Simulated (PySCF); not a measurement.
Field gradients at the hydrogen positions

Species: C₇H₁₃P.
Cartesian coordinates in Å at the PBE0-D3(BJ)/def2-SVP level; atoms count from 1:
```xyz
21
C7H13P angstrom
C      4.5389   -0.4317   -0.3476
C      3.2672   -0.3790    0.3504
C      2.1975   -0.3412    0.9319
P      0.6631   -0.1071    1.7820
C     -0.5635   -0.8573    0.5811
C     -1.1672    0.1386   -0.4154
C     -0.1077    0.7777   -1.3067
C     -2.0197    1.1947    0.2798
H      4.8952   -1.4677   -0.4615
H      5.3127    0.1358    0.1934
H      4.4490    0.0062   -1.3544
H      0.7647   -1.2480    2.6347
H     -1.3644   -1.2759    1.2143
H     -0.0905   -1.7005    0.0545
H     -1.8363   -0.4549   -1.0656
H     -0.5737    1.4094   -2.0788
H      0.5729    1.4176   -0.7210
H      0.5101    0.0184   -1.8104
H     -2.8272    0.7349    0.8713
H     -2.4839    1.8720   -0.4535
H     -1.4111    1.8079    0.9642
```

Level: PBE0/pcSseg-1 (PySCF, non-relativistic); Q(2H) = 0.00286 b; rigid geometry, the same for H and D, with no vibrational averaging.

Problem. Rank these positions by the coupling χzz of a deuteron there, largest first.
A. H12 (P–H hydrogen)
B. H15 (methine hydrogen)
C. H17 (methyl hydrogen)
D. H16 (methyl hydrogen)

Solution. D (197 kHz), C (192 kHz), B (187 kHz), A (113 kHz).

Problem. Tabulate Vzz, the asymmetry η and χzz = 234.96 MHz × Q × Vzz for every hydrogen position.

Solution. 
```json
{"atom": "H9", "bonded to": "C1", "bond length (Å)": "1.101", "Vzz (au)": "0.2880", "η": "0.03", "χzz (kHz)": "194"}
{"atom": "H10", "bonded to": "C1", "bond length (Å)": "1.102", "Vzz (au)": "0.2878", "η": "0.03", "χzz (kHz)": "193"}
{"atom": "H11", "bonded to": "C1", "bond length (Å)": "1.102", "Vzz (au)": "0.2881", "η": "0.03", "χzz (kHz)": "194"}
{"atom": "H12", "bonded to": "P4", "bond length (Å)": "1.428", "Vzz (au)": "0.1686", "η": "0.11", "χzz (kHz)": "113"}
{"atom": "H13", "bonded to": "C5", "bond length (Å)": "1.103", "Vzz (au)": "0.2862", "η": "0.03", "χzz (kHz)": "192"}
{"atom": "H14", "bonded to": "C5", "bond length (Å)": "1.101", "Vzz (au)": "0.2899", "η": "0.02", "χzz (kHz)": "195"}
{"atom": "H15", "bonded to": "C6", "bond length (Å)": "1.106", "Vzz (au)": "0.2781", "η": "0.01", "χzz (kHz)": "187"}
{"atom": "H16", "bonded to": "C7", "bond length (Å)": "1.101", "Vzz (au)": "0.2927", "η": "0.02", "χzz (kHz)": "197"}
{"atom": "H17", "bonded to": "C7", "bond length (Å)": "1.103", "Vzz (au)": "0.2859", "η": "0.04", "χzz (kHz)": "192"}
{"atom": "H18", "bonded to": "C7", "bond length (Å)": "1.101", "Vzz (au)": "0.2923", "η": "0.03", "χzz (kHz)": "196"}
{"atom": "H19", "bonded to": "C8", "bond length (Å)": "1.102", "Vzz (au)": "0.2919", "η": "0.02", "χzz (kHz)": "196"}
{"atom": "H20", "bonded to": "C8", "bond length (Å)": "1.101", "Vzz (au)": "0.2928", "η": "0.02", "χzz (kHz)": "197"}
{"atom": "H21", "bonded to": "C8", "bond length (Å)": "1.102", "Vzz (au)": "0.2857", "η": "0.02", "χzz (kHz)": "192"}
```

Problem. Average by the element that carries the hydrogen.

Solution. on C: 194 kHz over 12 positions, mean bond length 1.102 Å; on P: 113 kHz over 1 position, mean bond length 1.428 Å.

Isolated species at its PBE0-D3(BJ)/def2-SVP geometry (one conformer only). The small basis limits the accuracy of the gradients.

These values come from a run that also computed NMR shieldings. Time: 49 s of wall time (grids of density and orbitals included); peak memory 0.96 GiB. Hardware: Arm Neoverse V1, one thread, on a shared host.
